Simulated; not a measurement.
Cd V, 44 electrons, occupied as [Kr] 4d8.

Calculated with a radial shooting solver on a logarithmic mesh with Libxc functionals: scalar-relativistic Kohn-Sham, PBEsol, spin-polarised, spherical densities, finite nucleus; open shells are filled with parallel spins first (spin-orbit coupling, left out, can overturn this in heavy ions); Fermi nuclear charge, rms radius 4.6087 fm.

Energy parts (hartree):
part                        energy
total                  -5587.60313
kinetic                 5813.89045
electron-nucleus      -13425.26158
Hartree                 2173.73570
exchange-correlation    -149.96770

Orbitals (lengths in bohr, moments of r in powers of bohr; <r^-3> diverges for s and p1/2; r(max) is where P^2 peaks):
orbital  occ.  eigenvalue (hartree)   r(max)     <r^2>  <r^-3>      <r>
1s up       1             -976.2498  0.01969  0.001251       -  0.03041
1s down     1             -976.2496  0.01969  0.001251       -  0.03041
2s up       1             -146.6897   0.1113   0.02045       -   0.1317
2s down     1             -146.6725   0.1113   0.02045       -   0.1317
2p up       3             -131.8600  0.08900   0.01612    4065   0.1149
2p down     3             -131.8467  0.08900   0.01611    4065   0.1149
3s up       1             -28.97624   0.3240    0.1470       -   0.3585
3s down     1             -28.96661   0.3240    0.1470       -   0.3585
3p up       3             -24.11283   0.3172    0.1482   735.8   0.3572
3p down     3             -24.10200   0.3172    0.1481   735.7   0.3572
3d up       5             -16.49778   0.2656    0.1333   100.9   0.3347
3d down     5             -16.48186   0.2657    0.1332   100.9   0.3346
4s up       1              -5.88486   0.7931    0.8586       -   0.8714
4s down     1              -5.82190   0.7924    0.8576       -   0.8708
4p up       3              -4.43664   0.8411     1.015   129.5   0.9434
4p down     3              -4.37252   0.8403     1.015   129.8   0.9432
4d up       5              -2.32547   0.9559     1.546   12.25    1.149
4d down     3              -2.26312   0.9556     1.562   12.20    1.154
5s up       0              -1.63168    1.931     4.993       -    2.114
5s down     0              -1.60040    1.947     5.090       -    2.135
5p up       0              -1.28526    2.202     6.530   19.91    2.415
5p down     0              -1.26133    2.224     6.672   19.19    2.442

The highest occupied level is 4d down at -61.583 eV. Summed over all electrons, <r^2> = 22.88 bohr^2, which gives a Langevin (diamagnetic) susceptibility term of -18.1 x 10^-6 cm^3/mol. The density falls to 0.001 e/bohr^3 at r = 2.85 bohr. Spin moment in Bohr magnetons: 2.

Timing: the run behind this took 0.14 s on one thread (processor not recorded).
